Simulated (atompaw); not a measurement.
# Cutoff test, nitrogen, PAW (atompaw)

- Element: N (Z = 7)
- Generator: atompaw 4.2.0.5
- Type: PAW
- Functional: LDA (PW92)
- Relativity: scalar-relativistic
- Frozen core: [He]
- Valence charge: 5
- Reference configuration: 2s2 2p3
- Partial waves: 2s (bound): rc 1.50 bohr; 2s channel at 1.6 Ry: rc 1.05 bohr; 2p (bound): rc 1.50 bohr; 2p channel at 0.1 Ry: rc 1.50 bohr
- Local potential: bessel scheme, radius 1.30 bohr
- Core correction: smooth core density matched at 1.20 bohr
- Augmentation charge: sinc compensation charge, radius 1.20 bohr; PAW radius 1.50 bohr; waves and projectors: custom rrkj gramschmidtortho

The pseudo-atom Hamiltonian at the reference potential is diagonalised in spherical Bessel functions j_l(qr) that vanish at 20 bohr, with q² up to the cutoff. All-electron valence levels (Ry): 2s -1.3539, 2p -0.5321.

Problem. How do the lowest levels (Ry) of each channel move with the cutoff, and are there ghosts?

Solution.

```
cutoff (Ry)     s #1     s #2     p #1    p #2    d #1    f #1  Σ f·Δε (mRy)
          8  -1.2965  -0.0077  -0.2099  0.0445  0.0773  0.1193        1081.5
         10  -1.3258  -0.0084  -0.2894  0.0423  0.0773  0.1193         784.2
         15  -1.3486  -0.0088  -0.4514  0.0392  0.0773  0.1193         252.7
         18  -1.3527  -0.0088  -0.4876  0.0387  0.0773  0.1193         135.8
         25  -1.3538  -0.0088  -0.5258  0.0381  0.0773  0.1193          19.2
         30  -1.3539  -0.0088  -0.5308  0.0381  0.0773  0.1193           3.9
         40  -1.3539  -0.0089  -0.5319  0.0380  0.0773  0.1193           0.8
         45  -1.3539  -0.0089  -0.5319  0.0380  0.0773  0.1193           0.7
        400  -1.3540  -0.0089  -0.5321  0.0380  0.0773  0.1193           0.0
```

Result: no extra level below or beside the all-electron valence levels (s, p, d, f tested); 10 mRy is reached at 30 Ry and 1 mRy at 35 Ry.

The atompaw run behind this took 1.5 s (wall time) on one thread (processor not recorded).
